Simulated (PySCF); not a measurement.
# Deuteron quadrupole couplings in `CCCP(C)C(F)(F)F`

Compound: C5H10F3P.
Atom-mapped SMILES: `[CH3:1][CH2:2][CH2:3][P:4]([CH3:5])[C:6]([F:7])([F:8])[F:9]` (hydrogens: H10, H11, H12 on C1; H13, H14 on C2; H15, H16 on C3; H17, H18, H19 on C5)

Structure used (GFN2-xTB), in Å, numbered top down from 1:
```
atom  x, y, z in Å
C1     2.4418    0.7047   -0.4113
C2     1.5096   -0.3460   -0.9973
C3     0.4603   -0.8056    0.0136
P4    -0.6031    0.5734    0.6684
C5    -1.8369   -0.4458    1.5888
C6    -1.6893    0.7748   -0.8700
F7    -1.0662    1.4532   -1.8437
F8    -2.1007   -0.3838   -1.4179
F9    -2.8007    1.4645   -0.5672
H10    3.2065    0.9805   -1.1331
H11    1.8797    1.5990   -0.1458
H12    2.9292    0.3258    0.4847
H13    1.0214    0.0585   -1.8860
H14    2.0892   -1.2183   -1.3103
H15   -0.1784   -1.5821   -0.4190
H16    0.9607   -1.2269    0.8917
H17   -1.3654   -0.8076    2.5009
H18   -2.1849   -1.2919    0.9968
H19   -2.6825    0.1830    1.8643
```

Level: PBE0/pcSseg-1 (PySCF, non-relativistic); Q(2H) = 0.00286 b; rigid geometry, the same for H and D, with no vibrational averaging.

Question: Rank these positions by the coupling χzz of a deuteron there, largest first.
A. H12 (methyl hydrogen)
B. H15 (methylene hydrogen)
C. H11 (methyl hydrogen)

Answer: A (211 kHz), C (207 kHz), B (201 kHz).

Give the electric field gradient Vzz (the principal value of largest size), its asymmetry and the 2H coupling at each hydrogen.

| atom | bonded to | bond length (Å) | Vzz (au) | η | χzz (kHz) |
| --- | --- | --- | --- | --- | --- |
| H10 | C1 | 1.087 | 0.3172 | 0.02 | 213 |
| H11 | C1 | 1.089 | 0.3074 | 0.03 | 207 |
| H12 | C1 | 1.088 | 0.3146 | 0.02 | 211 |
| H13 | C2 | 1.092 | 0.2995 | 0.03 | 201 |
| H14 | C2 | 1.093 | 0.3024 | 0.02 | 203 |
| H15 | C3 | 1.095 | 0.2988 | 0.02 | 201 |
| H16 | C3 | 1.095 | 0.3010 | 0.03 | 202 |
| H17 | C5 | 1.089 | 0.3154 | 0.02 | 212 |
| H18 | C5 | 1.090 | 0.3093 | 0.01 | 208 |
| H19 | C5 | 1.089 | 0.3120 | 0.02 | 210 |

Give the 2H NMR doublet splittings at H10 for a magnetic field along the z, y and x axes of the gradient: 3χ/2, 3χ(1 + η)/4, 3χ(1 − η)/4.

With |χ| = 213.1 kHz and η = 0.017: 320, 163 and 157 kHz, to first order and without motion.

Geometry: GFN2-xTB, one conformer, isolated molecule. GFN2-xTB bond lengths can be off by several hundredths of an ångström, more for odd bonds, and the gradients follow them. With a basis this small, the couplings can be 20 % off.

The run behind these numbers computed NMR shieldings as well. Time: 34 s wall; peak memory 0.93 GiB. Hardware: Arm Neoverse V1, one thread, no GPU (shared host).
